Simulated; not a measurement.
Two structures of C3H11Al, singlet, reached by relaxing down either side of one saddle point (PBE0-D4/def2-TZVP). Energies are electronic, without zero-point energy. Program: an electronic-structure code. Basis: def2-TZVPP and def2-QZVPP. Cores are frozen in the correlated methods. Extrapolation: Hartree–Fock as exp(−7.88 √X), correlation as X^−2.97. First:

```
15
angstrom
Al 0.0645 -0.0967 0.1749
C 0.4936 1.6485 0.9641
C -1.6739 -0.9280 0.5398
C 1.4677 -1.1267 -0.7285
H -0.5845 1.2696 -1.6468
H -0.7524 0.6051 -1.9580
H -0.3809 2.2981 1.0660
H 0.8926 1.5048 1.9758
H 1.2591 2.1941 0.4044
H -2.4778 -0.1938 0.6481
H -1.6310 -1.4858 1.4833
H -1.9719 -1.6450 -0.2310
H 2.1954 -0.4894 -1.2397
H 1.0694 -1.8382 -1.4581
H 2.0301 -1.7165 0.0057
```

Second:

Al1  (-0.366, -0.488, -0.825)
C2  (0.387, 1.934, 0.650)
C3  (-1.709, -0.995, 0.505)
C4  (1.460, -1.190, -0.776)
H5  (-0.026, 1.882, -0.363)
H6  (-0.833, 0.342, -2.107)
H7  (-0.284, 2.536, 1.260)
H8  (0.490, 0.950, 1.114)
H9  (1.371, 2.396, 0.594)
H10  (-2.415, -0.184, 0.705)
H11  (-1.272, -1.308, 1.457)
H12  (-2.304, -1.839, 0.134)
H13  (2.187, -0.469, -1.160)
H14  (1.537, -2.078, -1.414)
H15  (1.776, -1.490, 0.227)
(Å)

(1) Which bonds change from the first to the second?

(2) Give the saddle point's structure and its height above each. (An estimate is asked for; the value comes from the calculation.)

No T1 diagnostic of these runs exceeds 0.010. The end structure is not quite a true minimum (one mode of 42i cm⁻¹).

Answers

(1) C₃H₉Al ([CH3][Al]([CH3])[CH3]) + H₂ → C₂H₇Al ([CH3][AlH][CH3]) + CH₄; bonds formed: Al1–H6, C2–H5; bonds broken: Al1–C2, H5–H6.

(2) By the calculation: 117.0 kJ/mol above the first and 144.6 kJ/mol above the second (CCSD(T) at an estimated basis limit (MP2 extrapolated from triple and quadruple zeta, plus CCSD(T) − MP2 in triple zeta)).
```csv
atom,x (Å),y (Å),z (Å)
Al1,-0.1321,-0.2253,-0.2902
C2,0.3537,1.6584,0.6135
C3,-1.7454,-0.9429,0.5377
C4,1.5158,-1.1469,-0.7786
H5,-0.2088,1.3774,-0.7285
H6,-0.5848,0.8770,-1.5782
H7,-0.4340,2.3470,0.9256
H8,0.6717,1.1187,1.5171
H9,1.2205,2.2242,0.2669
H10,-2.5253,-0.1810,0.6264
H11,-1.5362,-1.3174,1.5449
H12,-2.1622,-1.7768,-0.0346
H13,2.2106,-0.4804,-1.2965
H14,1.3274,-2.0015,-1.4343
H15,2.0288,-1.5306,0.1089
```

Labels in which every atom is bracketed show which atoms are joined, not bond orders.

For scale, one of the runs: CCSD(T)/def2-TZVPP, 289 basis functions, launched by `dft run in.yaml --threads 8 --pin off --events-out ev --progress --plain --max-ram 19148MiB`. Hardware: 8 CPU threads of an Arm Neoverse V2, shared host. Wall time 91 s; peak host memory 8.9 GiB.
